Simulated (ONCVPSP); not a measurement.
# revPBE ONCV dataset for Tc, scalar-relativistic all-electron reference.

Input for ONCVPSP 4.0.1:

```
# ATOM AND REFERENCE CONFIGURATION
# atsym  z   nc   nv     iexc    psfile
  Tc 43.00    8    2  -102130      upf
#
#   n    l    f
    1    0    2.00
    2    0    2.00
    2    1    6.00
    3    0    2.00
    3    1    6.00
    3    2   10.00
    4    0    2.00
    4    1    6.00
    4    2    5.00
    5    0    2.00
#
# PSEUDOPOTENTIAL AND OPTIMIZATION
# lmax
    2
#
#   l,   rc,      ep,       ncon, nbas, qcut
    0    2.40    0.00    4    7    2.60
    1    2.25    0.14    4    7    2.90
    2    1.65    0.00    4    7    6.20
#
# LOCAL POTENTIAL
# lloc, lpopt,  rc(5),   dvloc0
    4    5    1.60    3.00
#
# VANDERBILT-KLEINMAN-BYLANDER PROJECTORs
# l, nproj, debl
    0    1    2.10
    1    2    3.60
    2    2    3.80
#
# MODEL CORE CHARGE
# icmod, fcfact, rcfact
    0    0.00    0.00
#
# LOG DERIVATIVE ANALYSIS
# epsh1, epsh2, depsh
   -2.00    5.00    0.02
#
# OUTPUT GRID
# rlmax, drl
    6.00    0.01
#
# TEST CONFIGURATIONS
# ncnf
    4
# nvcnf
#   n    l    f
    2
    4    2    5.00
    5    0    1.00
#
    2
    4    2    5.00
    5    0    0.00
#
    2
    4    2    4.00
    5    0    0.00
#
    3
    4    2    5.00
    5    0    1.00
    5    1    1.00
#
```

Command:

```bash
oncvpsp.x < Tc.dat > Tc.out
```

Output (shortened: citation, most of the input echo, consistency checks and plot data are left out):

```
ONCVPSP  (Optimized Norm-Conservinng Vanderbilt PSeudopotential)
scalar-relativistic version 4.0.1

#   n    l    f        energy (Ha)
    1    0    2.00    -7.6694729E+02
    2    0    2.00    -1.0942188E+02
    2    1    6.00    -9.7918874E+01
    3    0    2.00    -1.9061959E+01
    3    1    6.00    -1.5286178E+01
    3    2   10.00    -9.1807518E+00
    4    0    2.00    -2.6954280E+00
    4    1    6.00    -1.6652700E+00
    4    2    5.00    -2.4346761E-01
    5    0    2.00    -1.8285457E-01

Reference configufation results
  iterations    24
  all-electron total energy (Ha)   -4.28579555D+03

Begin loop to  construct optimized pseudo wave functions
and semi-local pseudopoentials for all angular momenta

Calculating optimized projector #   1

 for l=   0

    Fraction of norm inside rc  0.231644
    Optimizing pswf for qcut=   2.60 a_B^-1,  ecut=   3.37 Ha
    Residual kinetic energy error=  4.46D-04 Ha

    Energy error per electron        Cutoff
         Ha          eV             Ha
         0.01000     0.27211        1.90
         0.00100     0.02721        2.99
         0.00010     0.00272        6.61
         0.00001     0.00027       19.38

   Wellstate for l =  1  n =  5
     eigenvalue =   0.1400
     asymptotic potential =   0.6400
     half-point radius =  3.9632

   Wellstate for l =  1  n =  7
     eigenvalue =   3.7400
     asymptotic potential =   4.2400
     half-point radius =  3.5844

Calculating optimized projector #   1

 for l=   1

    Fraction of norm inside rc  0.178135
    Optimizing pswf for qcut=   2.90 a_B^-1,  ecut=   4.21 Ha
    Residual kinetic energy error=  1.59D-02 Ha

    Energy error per electron        Cutoff
         Ha          eV             Ha
         0.01000     0.27211        7.16
         0.00100     0.02721       26.49
         0.00010     0.00272       31.81
         0.00001     0.00027       52.47

Calculating optimized projector #   2

 for l=   1

    Fraction of norm inside rc  0.155723
    Optimizing pswf for qcut=   2.90 a_B^-1,  ecut=   4.21 Ha
    Residual kinetic energy error=  3.85D-01 Ha

    Energy error per electron        Cutoff
         Ha          eV             Ha
         0.01000     0.27211       38.05
         0.00100     0.02721       44.55
         0.00010     0.00272       67.91

   Wellstate for l =  2  n =  6
     eigenvalue =   3.5565
     asymptotic potential =   4.0565
     half-point radius =  2.9350

Calculating optimized projector #   1

 for l=   2

    Fraction of norm inside rc  0.554766
    Optimizing pswf for qcut=   6.21 a_B^-1,  ecut=  19.29 Ha
    Residual kinetic energy error=  1.27D-03 Ha

    Energy error per electron        Cutoff
         Ha          eV             Ha
         0.01000     0.27211       15.29
         0.00100     0.02721       20.09
         0.00010     0.00272       54.44
         0.00001     0.00027       65.21

Calculating optimized projector #   2

 for l=   2

    Fraction of norm inside rc  0.129791
    Optimizing pswf for qcut=   6.21 a_B^-1,  ecut=  19.29 Ha
    Residual kinetic energy error=  9.11D-03 Ha

    Energy error per electron        Cutoff
         Ha          eV             Ha
         0.01000     0.27211       18.92
         0.00100     0.02721       32.30
         0.00010     0.00272       68.48
         0.00001     0.00027       81.98

Construct Vanderbilt / Kleinmman-Bylander projectors

B matrix Hermiticity error, ll=   1
   1   2   -2.0502E-04

  Orthonormal projector coefficients  1.7171E+01  2.1545E+00

B matrix Hermiticity error, ll=   2
   1   2   -3.5645E-04

  Orthonormal projector coefficients -3.1812E+00 -1.3777E+00

Pseudoatom total energy  -11.344514

Diagnostic tests using Vanderbilt-Kleinman-Bylander pseudopotentials
  1 or more projectors used as specified by nproj input data

   l    rcore       rmatch      e in        delta e   norm test  slope test

   0   2.4041973   2.4771939  -0.1828546  -0.0000002   1.0000009   0.9999945

   1   2.2510872   2.3194351   0.1400000   0.0000043   1.0000866   1.0000866
   1   2.2510872   2.3194351   3.7400000   0.0000142   1.0009551   1.0009551

   2   1.6591869   1.7095634  -0.2434676  -0.0000011   1.0000661   1.0000711
   2   1.6591869   1.7095634   3.5565324   0.0000949   1.0002303   1.0002303

 Testing for bound ghosts
   n   l    E NL Schr. Eq   E Basis Diag.   E Cutoff

       0                       -0.866029     21.49  WARNING - GHOST(-)
   1   0       -0.182855       -0.176939     21.49

   2   1       -0.050334       -0.008772     43.19

   3   2       -0.243469       -0.238544     93.63

 Testing for highly-localized positive-energy ghosts
       l    <radius>/rc     E Basis Diag.   E Cutoff

       1        0.432822        3.957211     43.19  WARNING - GHOST(+)

       1        0.830146       22.518222     43.19  WARNING - GHOST(+)

       1        0.618171       41.882985     43.19  WARNING - GHOST(+)

Test configuration 0

   n   l     f        eae           eps        diff
   1   0  2.0000 -766.94729414
   2   0  2.0000 -109.42188266
   2   1  6.0000  -97.91887357
   3   0  2.0000  -19.06195864
   3   1  6.0000  -15.28617774
   3   2 10.0000   -9.18075182
   4   0  2.0000   -2.69542802
   4   1  6.0000   -1.66527000
   4   2  5.0000   -0.24346761   -0.24346871   -1.10D-06
   5   0  2.0000   -0.18285457   -0.18285474   -1.72D-07

    Total energies and differences
      AE_ref= -4.28579555D+03  AE_tst= -4.28579555D+03  dif=  0.00D+00
      PS_ref= -1.13445142D+01  PS_tst= -1.13445142D+01  dif=  3.55D-15
      PSP excitation error= -3.55D-15

Test configuration 1

psatom: WARNING lschvkbb convergence error n,l,iter=   1   0  51
ea(ii),et,emin,emax -3.999796E-01 -4.054596E-01 -4.054596E-01 -4.054596E-01
run_config: WARNING for fully non-local PS atom, stg. 1
 WARNING no output for configuration 2

Test configuration 2

psatom: WARNING lschvkbb convergence error n,l,iter=   1   0  27
ea(ii),et,emin,emax -3.958492E-01 -4.071196E-01 -4.071196E-01 -4.071196E-01
run_config: WARNING for fully non-local PS atom, stg. 1
 WARNING no output for configuration 3

Test configuration 3

psatom: WARNING lschvkbb convergence error n,l,iter=   1   0  13
ea(ii),et,emin,emax -3.149843E-01 -3.341255E-01 -3.341255E-01 -3.341255E-01
run_config: WARNING for fully non-local PS atom, stg. 1
 WARNING no output for configuration 4

Test configuration 4

psatom: WARNING lschvkbb convergence error n,l,iter=   1   0  51
ea(ii),et,emin,emax -3.999796E-01 -4.054596E-01 -4.054596E-01 -4.054596E-01
run_config: WARNING for fully non-local PS atom, stg. 1
 WARNING no output for configuration 5
```

Note: ghosts flagged at negative energy: s at -23.6 eV; GHOST(+) flagged for p at 107.7 eV. A true bound ghost makes a file unfit for plane-wave use.

The run took about 3 s on one core of a shared server CPU.
